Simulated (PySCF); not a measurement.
Several orderings of computed values.

Species are written as SMILES; each is one conformer at its optimised geometry, gas phase, non-relativistic unless stated. Electronic properties by PySCF.

The conformers computed, where there is a choice (atom-mapped SMILES and torsion angles):
- `[SiH3:1][S:2][c:3]1[cH:4][n:5][s:6][cH:7]1`: Si1–S2–C3–C4 -90°
- `[CH3:1][CH2:2][O:3][SiH2:4][F:5]`: C1–C2–O3–Si4 167°, C2–O3–Si4–F5 69°
- `[cH:1]1[cH:2][c:3]([CH:4]2[CH2:5][CH2:6]2)[cH:7][o:8]1`: C2–C3–C4–C5 36°
- `[F:1][C:2]([F:3])([F:4])[CH2:5][SH:6]`: F1–C2–C5–S6 -60°, H–S6–C5–C2 67°
- `[CH3:1][CH2:2][GeH2:3][S:4][GeH3:5]`: C1–C2–Ge3–S4 53°, C2–Ge3–S4–Ge5 63°
- `[CH3:1][c:2]1[cH:3][cH:4][cH:5][c:6]([OH:7])[cH:8]1`: H–O7–C6–C5 180°

Question: Rank by HOMO energy, highest first (CAM-B3LYP/def2-SVPD at PBE0-D3(BJ)/def2-SVP geometries).
A. `FC(F)(F)CS`
B. `F[SiH2]OCC`
C. `C[CH2][GeH2][S][GeH3]`
D. `[SiH3]Sc1cnsc1`
E. `O->B(F)(F)F`
F. `c1cc(C2CC2)co1`

Answer: F (-7.64 eV), C (-8.30 eV), D (-8.72 eV), A (-8.94 eV), B (-10.07 eV), E (-12.60 eV).

Question: Rank by HOMO–LUMO gap, highest first (CAM-B3LYP/def2-SVPD at PBE0-D3(BJ)/def2-SVP geometries).
A. `c1(C2CC2)cocc1`
B. `C[CH2][GeH2][S][GeH3]`
C. `CCO[SiH2]F`
D. `FC(F)(F)CS`
E. `Cc1cccc(O)c1`

Answer: C (11.32 eV), D (9.66 eV), A (9.04 eV), B (8.82 eV), E (8.44 eV).

Question: Rank by lowest triplet excitation (Tamm–Dancoff), lowest first (TDA CAM-B3LYP/def2-SVPD at PBE0-D3(BJ)/def2-SVP geometries).
A. `FC(F)(F)CS`
B. `c1cc(C2CC2)co1`
C. `O->B(F)(F)F`
D. `C[CH2][GeH2][S][GeH3]`

Answer: B (4.00 eV), D (5.13 eV), A (5.27 eV), C (8.64 eV).

Question: Rank by lowest singlet excitation, highest first (TDDFT CAM-B3LYP/def2-SVPD at PBE0-D3(BJ)/def2-SVP geometries).
A. `FC(F)(F)CS`
B. `C[CH2][GeH2][S][GeH3]`
C. `Cc1cccc(O)c1`
D. `[SiH3]Sc1cnsc1`
E. `O->B(F)(F)F`

Answer: E (9.08 eV), A (5.75 eV), B (5.61 eV), D (5.29 eV), C (5.12 eV).

Question: Rank by vertical ionisation energy, lowest first (ΔSCF CAM-B3LYP/def2-SVPD at PBE0-D3(BJ)/def2-SVP geometries).
A. `CCO[SiH2]F`
B. `c1cc(C2CC2)co1`
C. `C[CH2][GeH2][S][GeH3]`
D. `FC(F)(F)CS`

Answer: B (8.36 eV), C (8.96 eV), D (10.11 eV), A (11.00 eV).

Question: Rank by static isotropic polarisability, highest first (CAM-B3LYP/def2-SVPD at PBE0-D3(BJ)/def2-SVP geometries).
A. `O->B(F)(F)F`
B. `FC(F)(F)CS`
C. `C[CH2][GeH2][S][GeH3]`
D. `Cc1cccc(O)c1`
E. `F[SiH2]OCC`
F. `c1cocc1C1CC1`
G. `[SiH3]Sc1cnsc1`

Answer: C (108.8 au), G (106.0 au), D (85.8 au), F (80.0 au), E (54.9 au), B (48.6 au), A (24.3 au).

By how much do the two ends of that ranking differ?

By 84.5 au, between `C[CH2][GeH2][S][GeH3]` and `O->B(F)(F)F`.

Cost: 7 timed runs behind this (TDDFT CAM-B3LYP/def2-SVPD; inputs of 7 to 16 atoms) took 9.9 s to 4 min of wall time each (median 1.8 min), on one thread of Arm Neoverse N1 (where recorded). Some hosts were shared with other jobs, which can slow a run.
